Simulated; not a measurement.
Es VIII, configuration [Xe] 4f14 5d9 5f7 6s2 6p6 (not the ground configuration).

Calculated with a radial shooting solver on a logarithmic mesh with Libxc functionals: scalar-relativistic Kohn-Sham, PBEsol, spin-polarised, spherical densities, finite nucleus; open shells are filled with parallel spins first (spin-orbit coupling, left out, can overturn this in heavy ions); Fermi nuclear charge, rms radius 5.85 fm (estimated from 0.836 A^(1/3) + 0.57 fm).

Energy parts (hartree):
part                       energy
total                 -33770.4293
kinetic                41037.2576
electron-nucleus      -86338.1626
Hartree                12058.5042
exchange-correlation    -528.0285

Orbitals (lengths in bohr, moments of r in powers of bohr; <r^-3> diverges for s and p1/2):
orbital,occ.,eigenvalue (hartree),<r^4>,<r^-3>
1s up,1,-5110.343,1.313e-07,-
1s down,1,-5110.342,1.313e-07,-
2s up,1,-986.9780,0.00001730,-
2s down,1,-986.9663,0.00001730,-
2p up,3,-798.0872,0.00001708,65300
2p down,3,-798.0764,0.00001708,65300
3s up,1,-258.1257,0.0006083,-
3s down,1,-258.0755,0.0006081,-
3p up,3,-206.5616,0.0007706,16310
3p down,3,-206.5084,0.0007704,16310
3d up,5,-166.7070,0.0006016,1685
3d down,5,-166.6608,0.0006014,1686
4s up,1,-71.58294,0.01183,-
4s down,1,-71.54369,0.01183,-
4p up,3,-54.77800,0.01710,4462
4p down,3,-54.74319,0.01708,4460
4d up,5,-39.60301,0.02102,426.5
4d down,5,-39.56355,0.02096,426.4
4f up,7,-24.16523,0.02155,98.18
4f down,7,-24.11009,0.02142,98.20
5s up,1,-19.63390,0.1914,-
5s down,1,-19.45870,0.1893,-
5p up,3,-14.22493,0.3173,1159
5p down,3,-14.01219,0.3147,1172
5d up,5,-8.98624,0.5735,95.20
5d down,4,-8.75288,0.5760,95.95
6s up,1,-5.78925,3.356,-
6s down,1,-5.62457,3.520,-
6p up,3,-4.27021,6.577,250.8
6p down,3,-4.15601,6.977,237.8
5f up,7,-4.05792,1.816,14.19
5f down,0,-3.83925,1.984,13.92

The highest occupied level is 5f up at -110.42 eV. The density falls to 0.001 e/bohr^3 at r = 2.87 bohr.

Run time: the calculation behind this took 0.32 s on one thread (processor not recorded).
